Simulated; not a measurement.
Molecular dynamics of GeH₈C₂₄Cl₅

Input file:

```yaml
accuracy: low
crystal:
  lattice:
    - [7.573114, 0.0, 0.0]
    - [2.524371, 4.372339, 0.0]
    - [0.0, 0.0, 20.486426]
  atoms:
    - { symbol: H, position: [0.1111111, 0.1666667, 0.0488128] }
    - { symbol: H, position: [0.4444444, 0.1666667, 0.0488128] }
    - { symbol: H, position: [0.7777778, 0.1666667, 0.0488128] }
    - { symbol: H, position: [0.1111111, 0.6666667, 0.0488128] }
    - { symbol: H, position: [0.4444444, 0.6666667, 0.0488128] }
    - { symbol: H, position: [0.7777778, 0.6666667, 0.0488128] }
    - { symbol: C, position: [0.1111111, 0.1666667, 0.1025069] }
    - { symbol: C, position: [0.4444444, 0.1666667, 0.1025069] }
    - { symbol: C, position: [0.7777778, 0.1666667, 0.1025069] }
    - { symbol: C, position: [0.1111111, 0.6666667, 0.1025069] }
    - { symbol: C, position: [0.4444444, 0.6666667, 0.1025069] }
    - { symbol: C, position: [0.7777778, 0.6666667, 0.1025069] }
    - { symbol: C, position: [-0.1111111, 0.3333333, 0.1276594] }
    - { symbol: C, position: [0.2222222, 0.3333333, 0.1276594] }
    - { symbol: C, position: [0.5555556, 0.3333333, 0.1276594] }
    - { symbol: C, position: [-0.1111111, 0.8333333, 0.1276594] }
    - { symbol: C, position: [0.2222222, 0.8333333, 0.1276594] }
    - { symbol: C, position: [0.5555556, 0.8333333, 0.1276594] }
    - { symbol: C, position: [-0.1111111, 0.3333333, 0.203117] }
    - { symbol: C, position: [0.2222222, 0.3333333, 0.203117] }
    - { symbol: C, position: [0.5555556, 0.3333333, 0.203117] }
    - { symbol: C, position: [-0.1111111, 0.8333333, 0.203117] }
    - { symbol: C, position: [0.2222222, 0.8333333, 0.203117] }
    - { symbol: C, position: [0.5555556, 0.8333333, 0.203117] }
    - { symbol: C, position: [0.0, 0.0, 0.2282695] }
    - { symbol: C, position: [0.3333333, 0.0, 0.2282695] }
    - { symbol: C, position: [0.6666667, 0.0, 0.2282695] }
    - { symbol: C, position: [0.0, 0.5, 0.2282695] }
    - { symbol: C, position: [0.3333333, 0.5, 0.2282695] }
    - { symbol: C, position: [0.6666667, 0.5, 0.2282695] }
    - { symbol: Cl, position: [0.3333333, 0.0, 0.3166207] }
    - { symbol: Cl, position: [0.6666667, 0.0, 0.3166207] }
    - { symbol: Cl, position: [0.0, 0.5, 0.3166207] }
    - { symbol: Cl, position: [0.3333333, 0.5, 0.3166207] }
    - { symbol: Cl, position: [0.6666667, 0.5, 0.3166207] }
    - { symbol: Ge, position: [0.783326, 0.6736842, 0.492716], spin: 1.0 }
    - { symbol: H, position: [0.8000621, 0.410128, 0.5392834] }
    - { symbol: H, position: [0.76659, 0.9372404, 0.5392834] }
magnetization:
  spin_polarized: true
basis:
  ecutwfc: 420.0
kpoints:
  mp_grid: { grid: [2, 3, 1] }
hamiltonian:
  xc: pbe
  pseudopotentials: { kind: paw, paw: { folder: soft_1 } }
scf:
  occupations: { method: fermi_dirac, width: 0.02 }
  lower_state_search: "off"
md:
  timestep: 0.75
  n_steps: 160
  ensemble: nve
  initial_velocities: zero
  seed: 135615
  initial_site_velocities:
    - { site: 35, velocity: [0.012658, 0.0, -0.015085] }
    - { site: 36, velocity: [0.012658, 0.0, -0.015085] }
    - { site: 37, velocity: [0.012658, 0.0, -0.015085] }
  constraints:
    - { sites: [0, 1, 2, 3, 4, 5, 6, 7, 8, 9, 10, 11, 12, 13, 14, 15, 16, 17] }
```

Launched with:

```bash
$ dft run input.yaml --threads 4 --pin off --max-ram 10240MiB --backend cpu --events-out ev --progress --plain --runs-dir out
```

It starts from an unrelaxed structure (largest force component 2.07 eV/Å).

Output, in part (warnings, step lines):

```
md step     0: t =     0.00 fs  T =   580.2 K  F+E_penalty+E_count = -15825.97594667 eV  E_kin = 1.500041 eV  conserved = -15824.47590575 eV  (42 SCF iters)
md step     1: t =     0.75 fs  T =   583.3 K  F+E_penalty+E_count = -15825.98385194 eV  E_kin = 1.507912 eV  conserved = -15824.47594033 eV  (13 SCF iters)
md step     2: t =     1.50 fs  T =   591.8 K  F+E_penalty+E_count = -15826.00586836 eV  E_kin = 1.529831 eV  conserved = -15824.47603714 eV  (13 SCF iters)
md step     3: t =     2.25 fs  T =   605.1 K  F+E_penalty+E_count = -15826.04045538 eV  E_kin = 1.564267 eV  conserved = -15824.47618809 eV  (14 SCF iters)
md step     4: t =     3.00 fs  T =   622.3 K  F+E_penalty+E_count = -15826.08521015 eV  E_kin = 1.608829 eV  conserved = -15824.47638079 eV  (14 SCF iters)
md step     5: t =     3.75 fs  T =   642.3 K  F+E_penalty+E_count = -15826.13706720 eV  E_kin = 1.660468 eV  conserved = -15824.47659938 eV  (14 SCF iters)
md step     6: t =     4.50 fs  T =   663.7 K  F+E_penalty+E_count = -15826.19255071 eV  E_kin = 1.715725 eV  conserved = -15824.47682610 eV  (16 SCF iters)
md step     7: t =     5.25 fs  T =   685.1 K  F+E_penalty+E_count = -15826.24805666 eV  E_kin = 1.771014 eV  conserved = -15824.47704309 eV  (16 SCF iters)
[... lines left out ...]
Error: SIGTERM received: cancelled by the caller after 33 completed SCF iterations
```

The steps, from the saved trajectory:

```json
{"time (fs)": "0", "T (K)": "580", "potential energy less start (eV)": "0.000", "conserved less start (meV/atom)": "0.00"}
{"time (fs)": "2.25", "T (K)": "605", "potential energy less start (eV)": "-0.065", "conserved less start (meV/atom)": "-0.01"}
{"time (fs)": "4.5", "T (K)": "664", "potential energy less start (eV)": "-0.217", "conserved less start (meV/atom)": "-0.02"}
{"time (fs)": "6.75", "T (K)": "723", "potential energy less start (eV)": "-0.370", "conserved less start (meV/atom)": "-0.04"}
{"time (fs)": "9", "T (K)": "753", "potential energy less start (eV)": "-0.449", "conserved less start (meV/atom)": "-0.04"}
{"time (fs)": "11.25", "T (K)": "749", "potential energy less start (eV)": "-0.437", "conserved less start (meV/atom)": "-0.03"}
{"time (fs)": "13.5", "T (K)": "730", "potential energy less start (eV)": "-0.389", "conserved less start (meV/atom)": "-0.02"}
{"time (fs)": "15.75", "T (K)": "721", "potential energy less start (eV)": "-0.364", "conserved less start (meV/atom)": "-0.02"}
{"time (fs)": "18", "T (K)": "735", "potential energy less start (eV)": "-0.400", "conserved less start (meV/atom)": "-0.03"}
{"time (fs)": "20.25", "T (K)": "766", "potential energy less start (eV)": "-0.482", "conserved less start (meV/atom)": "-0.04"}
{"time (fs)": "22.5", "T (K)": "792", "potential energy less start (eV)": "-0.548", "conserved less start (meV/atom)": "-0.05"}
{"time (fs)": "24.75", "T (K)": "791", "potential energy less start (eV)": "-0.548", "conserved less start (meV/atom)": "-0.05"}
{"time (fs)": "27", "T (K)": "764", "potential energy less start (eV)": "-0.476", "conserved less start (meV/atom)": "-0.04"}
{"time (fs)": "29.25", "T (K)": "725", "potential energy less start (eV)": "-0.376", "conserved less start (meV/atom)": "-0.03"}
{"time (fs)": "31.5", "T (K)": "695", "potential energy less start (eV)": "-0.298", "conserved less start (meV/atom)": "-0.03"}
{"time (fs)": "33.75", "T (K)": "681", "potential energy less start (eV)": "-0.262", "conserved less start (meV/atom)": "-0.03"}
{"time (fs)": "36", "T (K)": "676", "potential energy less start (eV)": "-0.249", "conserved less start (meV/atom)": "-0.04"}
{"time (fs)": "38.25", "T (K)": "668", "potential energy less start (eV)": "-0.229", "conserved less start (meV/atom)": "-0.04"}
{"time (fs)": "40.5", "T (K)": "654", "potential energy less start (eV)": "-0.192", "conserved less start (meV/atom)": "-0.04"}
{"time (fs)": "42.75", "T (K)": "642", "potential energy less start (eV)": "-0.161", "conserved less start (meV/atom)": "-0.03"}
{"time (fs)": "45", "T (K)": "643", "potential energy less start (eV)": "-0.163", "conserved less start (meV/atom)": "-0.03"}
{"time (fs)": "47.25", "T (K)": "661", "potential energy less start (eV)": "-0.209", "conserved less start (meV/atom)": "-0.03"}
{"time (fs)": "49.5", "T (K)": "687", "potential energy less start (eV)": "-0.277", "conserved less start (meV/atom)": "-0.04"}
{"time (fs)": "51.75", "T (K)": "704", "potential energy less start (eV)": "-0.323", "conserved less start (meV/atom)": "-0.05"}
{"time (fs)": "54", "T (K)": "702", "potential energy less start (eV)": "-0.316", "conserved less start (meV/atom)": "-0.05"}
{"time (fs)": "56.25", "T (K)": "681", "potential energy less start (eV)": "-0.262", "conserved less start (meV/atom)": "-0.04"}
{"time (fs)": "58.5", "T (K)": "660", "potential energy less start (eV)": "-0.208", "conserved less start (meV/atom)": "-0.03"}
{"time (fs)": "60.75", "T (K)": "658", "potential energy less start (eV)": "-0.203", "conserved less start (meV/atom)": "-0.03"}
{"time (fs)": "63", "T (K)": "676", "potential energy less start (eV)": "-0.250", "conserved less start (meV/atom)": "-0.04"}
{"time (fs)": "65.25", "T (K)": "695", "potential energy less start (eV)": "-0.300", "conserved less start (meV/atom)": "-0.05"}
{"time (fs)": "67.5", "T (K)": "692", "potential energy less start (eV)": "-0.291", "conserved less start (meV/atom)": "-0.05"}
{"time (fs)": "69.75", "T (K)": "658", "potential energy less start (eV)": "-0.203", "conserved less start (meV/atom)": "-0.04"}
{"time (fs)": "72", "T (K)": "610", "potential energy less start (eV)": "-0.077", "conserved less start (meV/atom)": "-0.03"}
{"time (fs)": "74.25", "T (K)": "573", "potential energy less start (eV)": "0.018", "conserved less start (meV/atom)": "-0.02"}
{"time (fs)": "76.5", "T (K)": "568", "potential energy less start (eV)": "0.031", "conserved less start (meV/atom)": "-0.02"}
```

The calculation hadn't finished when its time ran out. The conserved energy stayed within 0.053 meV per atom of its start (net change -0.025 meV per atom), so the integration is sound. The run was cut off by its time limit. A run of 0.078 ps of so small a system gives no equilibrium averages. Limits of this set-up: coarse k mesh, slab without dipole correction, no dispersion correction for a molecule that may bind weakly, a typed lattice constant that wasn't relaxed here, low accuracy level.

Mean squared displacements from the first frame to the last: H 0.97 Å², C 0.00 Å², Cl 0.02 Å², Ge 2.18 Å².

Last frame:

```xyz
38
Lattice="7.5731 0.0000 0.0000 2.5244 4.3723 0.0000 0.0000 0.0000 20.4864" Properties=species:S:1:pos:R:3
H 1.262 0.729 1.000
H 3.787 0.729 1.000
H 6.311 0.729 1.000
H 2.524 2.915 1.000
H 5.049 2.915 1.000
H 7.573 2.915 1.000
C 1.262 0.729 2.100
C 3.787 0.729 2.100
C 6.311 0.729 2.100
C 2.524 2.915 2.100
C 5.049 2.915 2.100
C 7.573 2.915 2.100
C 0.000 1.457 2.615
C 2.524 1.457 2.615
C 5.049 1.457 2.615
C 1.262 3.644 2.615
C 3.787 3.644 2.615
C 6.311 3.644 2.615
C -0.005 1.416 4.189
C 2.542 1.449 4.198
C 5.043 1.460 4.207
C 1.290 3.675 4.203
C 3.760 3.666 4.208
C 6.310 3.642 4.197
C 0.006 0.005 4.641
C 2.533 -0.002 4.647
C 5.036 0.002 4.646
C 1.254 2.188 4.616
C 3.789 2.202 4.650
C 6.321 2.179 4.654
Cl 2.588 -0.035 6.451
Cl 4.977 0.020 6.453
Cl 1.261 2.210 6.393
Cl 3.700 2.328 6.453
Cl 6.388 2.031 6.475
Ge 8.596 2.954 8.977
H 8.492 1.658 9.899
H 9.734 3.843 9.650
```

Run time: 77 min on 4 threads of Intel(R) Xeon(R) Platinum 8259CL CPU @ 2.50GHz (Skylake/Cascade Lake), with other jobs on the host, peak memory 2.8 GiB.
